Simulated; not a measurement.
The uranium ion U+, configuration [Xe] 4f14 5d10 5f3 6s1 6p6 7s2 7p1 (not the ground configuration). All-electron calculation, scalar-relativistic Kohn-Sham, TASK exchange with Perdew-Wang LDA correlation, spin-polarised, spherical densities, finite nucleus; open shells are filled with parallel spins first (spin-orbit coupling, left out, can overturn this in heavy ions); meta-GGA in the generalised Kohn-Sham scheme; Fermi nuclear charge, rms radius 5.8571 fm. Program: a radial shooting solver on a logarithmic mesh with Libxc functionals.

Radial electron density D(r) = 4 pi r^2 rho(r):

```
   r/bohr * D(r) (the largest magnitude, 181, reaches the edge; | marks zero)
0.0008829 |     *
 0.001216 |        *
 0.001688 |            *
 0.002324 |                 *
 0.003201 |                        *
 0.004408 |                               *
 0.006071 |                                     *
  0.00836 |                                       *
  0.01161 |                                      *
  0.01598 |                                   *
  0.02201 |                                     *
  0.03031 |                                               *
  0.04174 |                                                      *
  0.05748 |                                                *
  0.07916 |                                           *
   0.1099 |                                                   *
   0.1513 |                                            *
   0.2084 |                               *
    0.287 |                                     *
   0.3952 |                         *
   0.5443 |            *
   0.7556 |          *
    1.041 |     *
    1.433 |  *
    1.973 | *
    2.718 |*
    3.742 *
    5.195 *
    7.154 *
    9.853 *
```

D(r) has 4 maxima, at r = 0.00856, 0.0424, 0.118, 0.292 bohr, and minima at 0.0173, 0.0748, 0.208 bohr, inside which lie 1.84, 10.85, 30.07 electrons.

The run behind this took 0.37 s on one thread (processor not recorded).
